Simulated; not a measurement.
Cm IV, configuration [Rn] 5f7.

Calculated with a radial shooting solver on a logarithmic mesh with Libxc functionals: scalar-relativistic Kohn-Sham, PBEsol, spin-unpolarised, spherical densities, point nucleus.

Energy parts (hartree):
| part | energy |
|---|---|
| total | -31216.8194 |
| kinetic | 37500.8061 |
| electron-nucleus | -79663.7780 |
| Hartree | 11448.1874 |
| exchange-correlation | -502.0348 |

Orbitals (lengths in bohr, moments of r in powers of bohr):
orbital,occ.,eigenvalue (hartree),<r^2>,<1/r>
1s,2,-4739.527,0.0002309,133.3
2s,2,-901.7106,0.003432,31.42
2p,6,-736.6688,0.003149,25.51
3s,2,-231.5253,0.02201,11.52
3p,6,-186.2220,0.02405,9.877
3d,10,-149.7072,0.02010,9.117
4s,2,-61.20129,0.1006,5.040
4p,6,-46.44306,0.1190,4.375
4d,10,-32.56067,0.1291,3.951
4f,14,-18.16674,0.1250,3.613
5s,2,-14.63688,0.4194,2.308
5p,6,-9.97329,0.5378,1.975
5d,10,-5.32866,0.7350,1.651
6s,2,-2.94700,2.000,0.9884
6p,6,-1.82699,3.049,0.7821
5f,7,-1.12940,1.737,1.105

The highest occupied level is 5f at -30.732 eV. The density falls to 0.001 e/bohr^3 at r = 3.44 bohr. Summed over all electrons, <r^2> = 50.24 bohr^2, which gives a Langevin (diamagnetic) susceptibility term of -39.8 x 10^-6 cm^3/mol.

Cost: the calculation behind this took 0.21 s (wall time) on one thread (processor not recorded).
